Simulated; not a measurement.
Al(F)(OH)2(OH2) (AlFH4O3), SMILES O.[OH][Al]([OH])[F] (of its parts, which are bonded in the computed structure), neutral, multiplicity 1.

The structure is a stationary point at B3LYP-D3(BJ)/def2-SVP. The structure was generated by enumeration; whether it is a known compound was not checked. The values are those of a single conformer.

Two levels are set side by side: PBE/def2-SVPD and CAM-B3LYP/def2-SVPD. Energy differences of separate SCF runs at the same geometry; the states with an electron removed or added have multiplicity 2 and 2. Differences are taken from unrounded values.

```tsv
quantity	CAM-B3LYP	PBE	PBE minus CAM-B3LYP
vertical ionisation energy (eV)	11.52	10.58	-0.94
vertical singlet–triplet gap (eV)	7.37	6.24	-1.13
```
